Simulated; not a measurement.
Rg VI, 106 electrons, occupied as [Rn] 5f14 6d6 (not the ground configuration). All-electron calculation, scalar-relativistic Kohn-Sham, LDA (Slater exchange, Perdew-Wang correlation), spin-polarised, spherical densities, finite nucleus; open shells are filled with parallel spins first (spin-orbit coupling, left out, can overturn this in heavy ions); Fermi nuclear charge, rms radius 6.05 fm (estimated from 0.836 A^(1/3) + 0.57 fm). Program: a radial shooting solver on a logarithmic mesh with Libxc functionals.

Normalised radial functions P(r) = r R(r), r in bohr:

| r | 6s down | 6p down | 6d down |
|---|---|---|---|
| 0.001995 | 0.1869 | 0.0168 | 0.0002 |
| 0.002303 | 0.1924 | 0.0208 | 0.0003 |
| 0.002682 | 0.1961 | 0.0260 | 0.0004 |
| 0.003097 | 0.1969 | 0.0320 | 0.0006 |
| 0.003577 | 0.1944 | 0.0393 | 0.0008 |
| 0.004164 | 0.1873 | 0.0487 | 0.0012 |
| 0.004809 | 0.1754 | 0.0593 | 0.0017 |
| 0.005598 | 0.1565 | 0.0726 | 0.0025 |
| 0.006465 | 0.1319 | 0.0874 | 0.0036 |
| 0.007526 | 0.0980 | 0.1054 | 0.0052 |
| 0.008692 | 0.0582 | 0.1247 | 0.0074 |
| 0.01012 | 0.0084 | 0.1470 | 0.0107 |
| 0.01169 | -0.0448 | 0.1693 | 0.0150 |
| 0.0136 | -0.1051 | 0.1928 | 0.0213 |
| 0.01571 | -0.1622 | 0.2132 | 0.0295 |
| 0.01829 | -0.2169 | 0.2301 | 0.0410 |
| 0.02112 | -0.2565 | 0.2382 | 0.0554 |
| 0.0244 | -0.2767 | 0.2348 | 0.0736 |
| 0.0284 | -0.2684 | 0.2142 | 0.0974 |
| 0.0328 | -0.2258 | 0.1747 | 0.1241 |
| 0.03818 | -0.1413 | 0.1095 | 0.1557 |
| 0.0441 | -0.0273 | 0.0265 | 0.1866 |
| 0.05134 | 0.1152 | -0.0773 | 0.2161 |
| 0.05929 | 0.2483 | -0.1788 | 0.2356 |
| 0.06902 | 0.3533 | -0.2697 | 0.2393 |
| 0.07971 | 0.3853 | -0.3175 | 0.2191 |
| 0.0928 | 0.3199 | -0.3041 | 0.1657 |
| 0.1072 | 0.1589 | -0.2175 | 0.0829 |
| 0.1238 | -0.0723 | -0.0634 | -0.0259 |
| 0.1441 | -0.3272 | 0.1418 | -0.1524 |
| 0.1664 | -0.4941 | 0.3239 | -0.2578 |
| 0.1937 | -0.5060 | 0.4334 | -0.3203 |
| 0.2237 | -0.3249 | 0.4045 | -0.3056 |
| 0.2605 | 0.0302 | 0.2162 | -0.1983 |
| 0.3008 | 0.4099 | -0.0724 | -0.0222 |
| 0.3502 | 0.6910 | -0.3933 | 0.1987 |
| 0.4044 | 0.7126 | -0.5947 | 0.3803 |
| 0.4708 | 0.4301 | -0.5972 | 0.4750 |
| 0.5437 | -0.0547 | -0.3731 | 0.4317 |
| 0.633 | -0.6260 | 0.0421 | 0.2426 |
| 0.731 | -1.0528 | 0.4892 | -0.0356 |
| 0.8442 | -1.2597 | 0.8652 | -0.3489 |
| 0.9828 | -1.2222 | 1.0903 | -0.6465 |
| 1.135 | -1.0092 | 1.1133 | -0.8434 |
| 1.321 | -0.7066 | 0.9718 | -0.9325 |
| 1.526 | -0.4372 | 0.7491 | -0.9059 |
| 1.777 | -0.2256 | 0.4979 | -0.7857 |
| 2.052 | -0.1029 | 0.2967 | -0.6203 |
| 2.388 | -0.0374 | 0.1479 | -0.4324 |
| 2.758 | -0.0118 | 0.0653 | -0.2735 |
| 3.211 | -0.0027 | 0.0228 | -0.1468 |
| 3.709 | -0.0005 | 0.0068 | -0.0700 |
| 4.317 | -0.0001 | 0.0015 | -0.0267 |
| 4.986 | 0.0000 | 0.0003 | -0.0088 |

6s down: eigenvalue -188.52 eV, 5 radial nodes at r = 0.0104, 0.0455, 0.119, 0.257, 0.536 bohr, <r> = 0.944 bohr, 90 % of the charge inside 1.33 bohr. 6p down: eigenvalue -116.97 eV, 4 radial nodes at r = 0.0459, 0.130, 0.291, 0.624 bohr, <r> = 1.17 bohr, 90 % of the charge inside 1.66 bohr. 6d down: eigenvalue -62.360 eV, 3 radial nodes at r = 0.120, 0.306, 0.719 bohr, <r> = 1.56 bohr, 90 % of the charge inside 2.26 bohr.

The calculation behind this needed 0.44 s (wall time) on one thread (processor not recorded).
